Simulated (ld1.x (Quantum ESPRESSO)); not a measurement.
## Logarithmic derivatives: Cm, PAW

- Element: Cm (Z = 96)
- Generator: ld1.x (Quantum ESPRESSO) 7.5
- Type: PAW
- Functional: PW91
- Relativity: scalar-relativistic
- Frozen core: [Xe] 4f14 5d10
- Valence charge: 18
- Reference configuration: 5f7 6s2 6p6 6d1 7s2 7p0
- Partial waves: 6s (bound): rcut 1.70, rcutus 2.10 bohr; 7s (bound): rcut 1.70, rcutus 2.10 bohr; 6p (bound): rcut 2.35, rcutus 2.45 bohr; 7p (bound, empty): rcut 2.35, rcutus 2.45 bohr; 6d (bound): rcut 2.15, rcutus 2.90 bohr; 6d channel at 1.4 Ry: rcut 2.15, rcutus 2.90 bohr; 5f (bound): rcut 1.25, rcutus 1.40 bohr; 5f channel at 0.45 Ry: rcut 1.25, rcutus 1.40 bohr
- Local potential: all-electron potential smoothed inside 2.50 bohr (lloc = -2)
- Core correction: Bessel-smoothed model core inside 1.15 bohr
- Augmentation charge: PSQ, radius 1.20 bohr

The phase is arctan(r·u′/u) with u = r·R(r), unwrapped; energies in Ry, scanned from -6 to 5 Ry. A pole is an energy at which the radial function vanishes at the test radius. The pseudo phase is shifted by a multiple of π to meet the all-electron one at the reference energy, and phase errors are pseudo minus all-electron; the curves can meet again beyond the range given. Levels narrower than the energy grid can be missing from the lists of poles.

```json
{"channel": "s", "radius (bohr)": "3.13", "reference energy (Ry)": "-0.34", "poles, all-electron": "-4.10, 1.72", "poles, pseudo": "-4.10, 1.72", "unbroken range about the reference energy with phases within 0.05 rad": "below 4.9", "phase error 1 Ry above the reference energy (rad)": "+0.000"}
{"channel": "p", "radius (bohr)": "3.13", "reference energy (Ry)": "-0.08", "poles, all-electron": "-1.78, 3.42", "poles, pseudo": "-1.78, 3.27", "unbroken range about the reference energy with phases within 0.05 rad": "below 4.6", "phase error 1 Ry above the reference energy (rad)": "-0.008"}
{"channel": "d", "radius (bohr)": "3.13", "reference energy (Ry)": "-0.15", "poles, all-electron": "0.63", "poles, pseudo": "0.63", "unbroken range about the reference energy with phases within 0.05 rad": "below 2.7", "phase error 1 Ry above the reference energy (rad)": "-0.000"}
{"channel": "f", "radius (bohr)": "3.13", "reference energy (Ry)": "-0.50", "poles, all-electron": "-0.46, 3.44", "poles, pseudo": "-0.46, 3.47", "unbroken range about the reference energy with phases within 0.05 rad": "the whole range", "phase error 1 Ry above the reference energy (rad)": "+0.000"}
```

Phases in the s channel:

```
E (Ry)  all-electron  pseudo
 -6.00         1.428   1.428
 -5.48         1.419   1.419
 -4.96         1.407   1.407
 -4.44         1.382   1.382
 -3.92        -1.721  -1.721
 -3.40        -1.759  -1.759
 -2.88        -1.786  -1.786
 -2.36        -1.820  -1.820
 -1.84        -1.873  -1.873
 -1.32        -1.968  -1.968
 -0.80        -2.204  -2.204
 -0.28        -3.128  -3.128
  0.24        -4.248  -4.248
  0.76        -4.539  -4.539
  1.28        -4.654  -4.654
  1.80        -4.722  -4.721
  2.32        -4.774  -4.773
  2.84        -4.824  -4.824
  3.36        -4.886  -4.885
  3.88        -4.986  -4.983
  4.40        -5.219  -5.208
  4.92        -6.153  -6.102
```

The calculation behind this needed 5.3 s on one thread (processor not recorded).
